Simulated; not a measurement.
```yaml
crystal:
  periodic: [false, false, false]
  atoms:
    - {symbol: Ru, position_ang: [1.370315, -0.307461, 0.455312]}
    - {symbol: C, position_ang: [0.619537, -1.846207, 1.232414]}
    - {symbol: O, position_ang: [0.160294, -2.800335, 1.709623]}
    - {symbol: C, position_ang: [3.203243, -0.654366, 0.840596]}
    - {symbol: O, position_ang: [4.307304, -0.874782, 1.122552]}
    - {symbol: C, position_ang: [0.973672, 0.804128, 1.918951]}
    - {symbol: O, position_ang: [0.733361, 1.494014, 2.821903]}
    - {symbol: Ru, position_ang: [-0.949103, 0.405182, -1.055866]}
    - {symbol: C, position_ang: [-2.002397, 0.932300, -2.552908]}
    - {symbol: O, position_ang: [-2.684770, 1.249965, -3.436364]}
    - {symbol: C, position_ang: [-1.994408, -1.040887, -0.463107]}
    - {symbol: O, position_ang: [-2.640340, -1.936163, -0.102174]}
    - {symbol: C, position_ang: [-1.634279, 1.611141, 0.213578]}
    - {symbol: O, position_ang: [-2.056845, 2.360997, 0.993415]}
    - {symbol: Te, position_ang: [1.478965, 1.616211, -1.507259]}
    - {symbol: Te, position_ang: [1.115442, -1.013715, -2.190687]}
basis:
  gaussian: {orbitals: def2-TZVP}
total_charge: -1
magnetization: {spin_polarized: true, initial_magnetization: 1}
hamiltonian: {xc: pbe0, dispersion: d4}
scf: {omitted_lower_state_checks: [starts]}
output: {orbitals: {seedname: orbitals}}
```

```sh
$ dft run in.yaml --threads 4 --pin off --events-out ev --progress --plain --max-ram 6963MiB
```

(1) Does this run fit into the memory that it is given?

## Answers

(1) No. It has 552 basis functions, and the program plans for 11 GiB where 7 GiB are given.

Timing: the PBE0-D4/def2-TZVP single point behind this (16 atoms in its input) lasted 21 s of wall time on 4 threads of Arm Neoverse V1. The host was shared, and the program was a development build.
